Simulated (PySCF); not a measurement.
# Unknown compound

The spectra below were simulated for a compound C8H11NSi.

1H NMR (400 MHz, computed): δ 8.93 (d, 2H), 7.39 (d, 2H), 5.09 (m, 1H), 4.93 (m, 1H), 3.49 (m, 1H), 2.22 (m, 2H), 1.48 (m, 2H).

13C{1H} NMR (computed): δ 168.1 (C), 156.1 (CH, 2C), 126.0 (CH, 2C), 42.1 (CH), 20.6 (CH2, 2C).

- NMR shieldings at PBE0/pcSseg-1/GIAO
- GFN2-xTB geometry
- program: PySCF
- one conformer, one averaged value for each set of equivalent atoms, no relativistic terms, no solvent model

δ = σ(ref) − σ, references computed at the same level: TMS for 1H (σref 31.72) and 13C (σref 186.93).

Question: Which candidate is it?
A. c1cc(C2C[SiH2]C2)ccn1
B. C/C=C(\[SiH3])c1ccccn1
C. C/N=C/C#CC1=C[SiH2][C@H]1C
D. c1cc([C@H]2CC[SiH2]2)ccn1
E. c1ccc(C2C[SiH2]C2)nc1
F. N#CC(/C=C\C1CC1)=C\[SiH3]

Answer: A. 

- The formula gives 5 degrees of unsaturation (2 rings in the answer).
- 5 carbon signals for 8 carbons: some carbons are equivalent by symmetry or fast rotation.
- Carbon types of the structure: 1 × C, 5 × CH, 2 × CH2, leaving 2 H on heteroatoms.
- δC 168.1: substituted aromatic carbon.
- δC 156.1: aromatic CH next to a ring nitrogen; the adjacent pyridine-type nitrogen withdraws density from it.
- δC 126.0: aromatic CH; the aromatic region.
- δC 42.1: sp3 CH on an aromatic ring; aliphatic region, no heteroatom directly attached.
- δH 8.93: hydrogen on an aromatic CH next to a ring nitrogen; ring current plus the neighbouring ring nitrogen.

The others: C/N=C/C#CC1=C[SiH2][C@H]1C would give 8 carbon signals, not 5; c1ccc(C2C[SiH2]C2)nc1 would give 7 carbon signals, not 5; C/C=C(\[SiH3])c1ccccn1 would give 8 carbon signals, not 5; c1cc([C@H]2CC[SiH2]2)ccn1 would give 6 carbon signals, not 5; N#CC(/C=C\C1CC1)=C\[SiH3] would give 7 carbon signals, not 5.

Shifts are as computed. Against solution values, carbons near 30 ppm lie about +3 ppm off and those near 130 ppm about +5 ppm. Of 1211 compounds with measured shifts, 218 miss one by over three times the rms of a fit or turn the order of signals round; such compounds aren't used in these exercises. No couplings were computed; multiplicities are counted from neighbouring protons, with m where these are inequivalent, close in shift, in a saturated or five-membered ring or joined by F or P, and br s for small geminal =CH2 splittings.

Time and hardware: 6 timed runs behind this (PBE0/pcSseg-1 NMR shielding; inputs of 21 atoms) took 62 s to 3.4 min of wall time each (median 92 s), on one thread of various Arm Neoverse and Intel Xeon processors. The hosts were shared, so the times are rough.
